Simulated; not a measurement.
All-electron atom: Fm76+ in [Ne] 3s1.75 3p6 3d6.25 (fractional occupations, a model configuration). All-electron calculation, Dirac Kohn-Sham, HCTH/407, spin-unpolarised, spherical densities, point nucleus; open shells fill j = l - 1/2 first. Program: a radial shooting solver on a logarithmic mesh with Libxc functionals.

Normalised radial functions P(r) = r R(r) (large component), r in bohr:

r	2p1/2	3d3/2	3d5/2
0.001319	0.3985	0.0009	0.0002
0.001475	0.4384	0.0011	0.0003
0.001637	0.4796	0.0014	0.0004
0.001831	0.5291	0.0018	0.0005
0.002031	0.5804	0.0022	0.0007
0.002254	0.6374	0.0028	0.0009
0.002521	0.7059	0.0036	0.0013
0.002797	0.7770	0.0045	0.0017
0.003129	0.8625	0.0058	0.0023
0.003472	0.9512	0.0073	0.0031
0.003883	1.0577	0.0094	0.0043
0.004309	1.1679	0.0120	0.0057
0.004819	1.2997	0.0155	0.0078
0.005348	1.4354	0.0196	0.0104
0.005981	1.5966	0.0254	0.0141
0.006637	1.7612	0.0323	0.0186
0.007423	1.9549	0.0418	0.0252
0.008237	2.1500	0.0531	0.0332
0.00914	2.3594	0.0675	0.0436
0.01022	2.5995	0.0872	0.0584
0.01134	2.8341	0.1105	0.0763
0.01269	3.0958	0.1423	0.1012
0.01408	3.3428	0.1795	0.1311
0.01575	3.6069	0.2297	0.1723
0.01747	3.8430	0.2877	0.2209
0.01954	4.0779	0.3648	0.2868
0.02169	4.2678	0.4526	0.3630
0.02426	4.4296	0.5670	0.4642
0.02691	4.5288	0.6941	0.5786
0.02986	4.5680	0.8432	0.7149
0.0334	4.5327	1.0298	0.8882
0.03706	4.4208	1.2272	1.0748
0.04146	4.2117	1.4643	1.3026
0.046	3.9374	1.7032	1.5363
0.05145	3.5644	1.9737	1.8061
0.05709	3.1601	2.2273	2.0646
0.06386	2.6842	2.4888	2.3386
0.07085	2.2279	2.7052	2.5734
0.07925	1.7485	2.8903	2.7856
0.08794	1.3373	2.9995	2.9259
0.09836	0.9515	3.0321	2.9962
0.1091	0.6576	2.9722	2.9728
0.1211	0.4293	2.8217	2.8570
0.1355	0.2527	2.5642	2.6315
0.1503	0.1436	2.2520	2.3409
0.1681	0.0716	1.8639	1.9654
0.1865	0.0342	1.4858	1.5884
0.2086	0.0139	1.0946	1.1885
0.2315	0.0054	0.7737	0.8530
0.259	0.0017	0.4940	0.5541
0.2873	0.0005	0.3013	0.3439
0.3214	0.0001	0.1611	0.1875
0.3566	0.0000	0.0816	0.0969
0.3989	0.0000	0.0349	0.0424
0.4426	0.0000	0.0140	0.0175

2p1/2: eigenvalue -32557 eV, 0 radial nodes, <r> = 0.0393 bohr, 90 % of the charge inside 0.0673 bohr. 3d3/2: eigenvalue -10187.6 eV, 0 radial nodes, <r> = 0.115 bohr, 90 % of the charge inside 0.176 bohr. 3d5/2: eigenvalue -9885.6 eV, 0 radial nodes, <r> = 0.120 bohr, 90 % of the charge inside 0.183 bohr.

Timing: the calculation behind this needed 0.11 s on one thread (processor not recorded).
